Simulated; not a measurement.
Reactions of CH₈AlNSi (`[NH2][AlH][CH2][SiH3]`).

Program: an electronic-structure code. Geometries: PBE0-D4/def2-TZVP. ΔE: electronic, gas phase. CCSD(T)/CBS is the MP2 limit (def2-TZVPP, def2-QZVPP) plus CCSD(T) − MP2 in def2-TZVPP, frozen cores. This one scheme is used for every species. DFT in def2-TZVPP. No spin–orbit coupling; open shells (•) take unrestricted orbitals. For Br outer-core shells are correlated without core-valence functions, which leaves a few kJ/mol of doubt a bond. Scalar relativity is left out up to krypton. Each species was taken in one conformer, which may not be the lowest. Close contacts that the SMILES don't draw, and that count in the energies: Br···Al 2.84 Å in `[NH2][AlH][CH2]Br`.

```tsv
reaction	CCSD/CBS(def2) (eV)	ωB97X-V (eV)	r2SCAN-D4 (eV)	MP2/CBS(def2) (eV)
`[NH2][AlH][CH2][SiH3]` → `[NH2][AlH]`• + `[CH2][SiH3]`•	3.72	3.82	3.50	3.96
`[NH2][AlH][CH2][SiH3]` + H₂O → `[NH2][AlH][OH]` + `C[SiH3]`	-1.30	-1.31	-1.31	-1.28
`[NH2][AlH][CH2][SiH3]` + HBr → `[NH2][AlH][CH2]Br` + SiH₄	0.67	0.64	0.65	0.68
`[NH2][AlH][CH2][SiH3]` + `C[SiH2]Cl` → `[NH2][AlH][CH2][SiH2]Cl` + `C[SiH3]`	-0.05	-0.06	-0.05	-0.06
`[NH2][AlH][CH2][SiH3]` + `C=CC` → `C=CCC[SiH3]` + `[NH2][AlH2]`	0.67	0.64	0.74	0.68
`[NH2][AlH][CH2][SiH3]` + HCl → `[SiH3][CH2][AlH][Cl]` + NH₃	-0.77	-0.77	-0.77	-0.79
```

Problem. Give the CCSD(T)/CBS values in the same order. (Estimate.)

Solution. Computed: 3.82, -1.26, 0.66, -0.06, 0.67, -0.77 eV.

Largest T1 diagnostic: 0.015, for `[NH2][AlH]`•.

Wall-clock times of runs on species here (2 to 15 atoms): PBE0-D4/def2-TZVPP single point (17 runs), 0.2 to 8.5 s each; wB97X-V/def2-TZVPP single point (17 runs), 0.5 to 20 s each; CCSD(T)/def2-TZVPP single point (17 runs), 0.25 s to 14 min each; PBE0-D4/def2-TZVP vibrational analysis (15 runs), 0.8 s to 5.2 min each. They ran on 2 to 4 threads of various AMD EPYC, Arm Neoverse and Intel Xeon processors (where recorded). Some hosts were shared, and the program was a development build.
